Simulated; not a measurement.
Species: At I. Configuration: [Hg] 6p5.

Calculated with a radial shooting solver on a logarithmic mesh with Libxc functionals: Dirac Kohn-Sham, LDA (Slater exchange, Perdew-Wang correlation), spin-unpolarised, spherical densities, point nucleus; open shells fill j = l - 1/2 first.

Energy parts (eV):
part                       energy
total                  -623565.83
kinetic                 736321.95
electron-nucleus      -1587263.42
Hartree                 238357.19
exchange-correlation    -10981.55

Orbitals (lengths in bohr, moments of r in powers of bohr):
orbital,occ.,eigenvalue (eV),<r^2>
1s1/2,2,-95684.47,0.0003252
2s1/2,2,-17330.92,0.004855
2p1/2,2,-16668.42,0.003397
2p3/2,4,-14070.38,0.004573
3s1/2,2,-4227.095,0.03144
3p1/2,2,-3926.963,0.02846
3p3/2,4,-3341.377,0.03473
3d3/2,4,-2852.216,0.02634
3d5/2,6,-2729.025,0.02803
4s1/2,2,-994.3068,0.1491
4p1/2,2,-862.7614,0.1504
4p3/2,4,-716.2608,0.1806
4d3/2,4,-502.9298,0.1849
4d5/2,6,-475.6171,0.1951
4f5/2,6,-197.2934,0.2045
4f7/2,8,-190.7951,0.2103
5s1/2,2,-185.6495,0.6965
5p1/2,2,-138.5204,0.7830
5p3/2,4,-108.4347,0.9545
5d3/2,4,-41.5711,1.399
5d5/2,6,-37.6368,1.498
6s1/2,2,-19.3359,4.313
6p1/2,2,-8.9379,6.469
6p3/2,3,-5.9424,8.816

The highest occupied level is 6p3/2 at -5.942 eV. Summed over all electrons, <r^2> = 76.09 bohr^2, which gives a Langevin (diamagnetic) susceptibility term of -60.3 x 10^-6 cm^3/mol. The density falls to 0.001 e/bohr^3 at r = 4.65 bohr. For comparison, the ionisation energy in NIST's Atomic Spectra Database is 9.318 eV (measured). In exact Kohn-Sham theory the highest level is minus the ionisation energy, but local and semilocal functionals leave it too shallow, through self-interaction and a potential that decays too fast; potentials with the right tail come closer.

Beside tabulated values, note that spin-unpolarised runs miss the spin-polarisation part of the exchange energy of open shells.

The calculation behind this took 0.14 s of wall time on one thread (processor not recorded).
